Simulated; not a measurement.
Reactions of CH₅FGeSe, SMILES `C[Se][GeH2][F]`.

Computed with an electronic-structure code on PBE0-D4/def2-TZVP structures; ΔE is electronic, products minus reactants. CCSD(T)/CBS is the MP2 limit (def2-TZVPP, def2-QZVPP) plus CCSD(T) − MP2 in def2-TZVPP, frozen cores. This one scheme is used for every species, atoms too. Functionals use def2-TZVPP. Open shells (•) are unrestricted, without spin–orbit coupling. Spin–orbit coupling would lower the free atoms: a little for C, F; clearly for Ge, Se. def2 core potentials past Kr. For Ga, Ge, Se, Te outer-core shells are correlated without core-valence functions, so the limit isn't a true one: a few kJ/mol of doubt a bond, and 10 to 20 or more in all where bonds break to atoms. Scalar relativity is left out up to krypton. Each species was taken in one conformer, which may not be the lowest.

| reaction | MP2/CBS(def2) (kcal/mol) | B2PLYP (kcal/mol) | HF/CBS(def2) (kcal/mol) | CCSD/CBS(def2) (kcal/mol) |
| --- | --- | --- | --- | --- |
| `C[Se][GeH2][F]` + `[CH3][GaH2]` → `[CH3][GaH][GeH2][F]` + `C[SeH]` | 8.3 | 6.3 | 7.8 | 6.4 |
| `C[Se][GeH2][F]` + `O[SiH3]` → `[F][GeH2][O][SiH3]` + `C[SeH]` | 3.3 | 1.4 | -2.8 | 1.8 |
| `C[Se][GeH2][F]` + H₂ → `C[Se][GeH3]` + H–F | 10.3 | 11.4 | 10.5 | 8.9 |
| `C[Se][GeH2][F]` → `[CH3][GeH]([F])[SeH]` | -12.1 | -11.5 | -11.3 | -12.2 |
| `C[Se][GeH2][F]` + `NC(O)BF` → `N[CH](O)[GeH2][F]` + `C[Se]BF` | 0.2 | 1.4 | 4.2 | 0.9 |
| `C[Se][GeH2][F]` + CH₄ → `[CH3][GeH2][Se]C` + H–F | 16.2 | 20.8 | 24.3 | 17.4 |
| `C[Se][GeH2][F]` + `[OH][GeH3]` → `C[Se][GeH2][OH]` + `[F][GeH3]` | -1.1 | -1.0 | -0.9 | -0.9 |
| `C[Se][GeH2][F]` → C• + F• + Ge• + 5 H• + Se• | 705.9 | 685.8 | 502.6 | 688.3 |
| `C[Se][GeH2][F]` + PH₃ → `C[Se]P` + `[F][GeH3]` | 11.0 | 11.0 | 10.6 | 11.3 |
| `C[Se][GeH2][F]` + `[CH3][Zn][TeH]` → `[CH3][Zn][Te][GeH2][F]` + `C[SeH]` | -6.1 | -4.6 | -4.5 | -5.4 |

Question: Give the CCSD(T)/CBS values in the same order. (Estimate.)

Answer: Computed: 6.7, 2.4, 9.5, -12.0, 0.4, 17.0, -1.0, 698.7, 11.2, -5.6 kcal/mol.

Largest T1 diagnostic: 0.013, for `NC(O)BF`.

Wall-clock times of runs on species here (2 to 12 atoms): PBE0-D4/def2-TZVPP single point (22 runs), 0.05 to 8.5 s each on 2 to 4 threads, plus one NVIDIA H100 GPU for one of the runs; PBE0-D4/def2-TZVP vibrational analysis (18 runs), 0.15 s to 7.1 min each on 2 to 4 threads, plus one NVIDIA H100 GPU for one of the runs. They ran on various AMD EPYC, Arm Neoverse and Intel Xeon processors (where recorded). Some hosts and some GPUs were shared, so the times are rough. The program was a development build.
